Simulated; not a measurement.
Relaxation path of InHF2 (start shape: T-shaped, trans F/F). Calculation: PBE/def2-TZVP with def2 ECPs, restricted.

```xyz
4

In    -0.4377     0.0000     0.0000
F     -0.4377     0.0000     2.0137
F     -0.4377     0.0000    -2.0137
H      1.3130     0.0000     0.0000
```
Charge 0, spin multiplicity 1.

Energy above the end point at the optimiser's evaluations (trial steps that it rejected included):

```tsv
evaluation	kcal/mol
1	33.38
2	18.68
3	8.82
4	3.20
5	0.92
6	0.07
7	0.00
8	0.00
```

Distances along the way (Å):

| evaluation | In1–H4 | In1–F2 | In1–F3 |
|---|---|---|---|
| 1 | 1.75 | 2.01 | 2.01 |
| 2 | 1.73 | 2.04 | 2.04 |
| 3 | 1.68 | 2.04 | 2.04 |
| 5 | 1.71 | 1.96 | 1.96 |
| 6 | 1.69 | 1.96 | 1.96 |
| 8 | 1.69 | 1.96 | 1.96 |

Outcome: the intended bonds are there, in a shape that is trigonal planar; minimum (C2v).
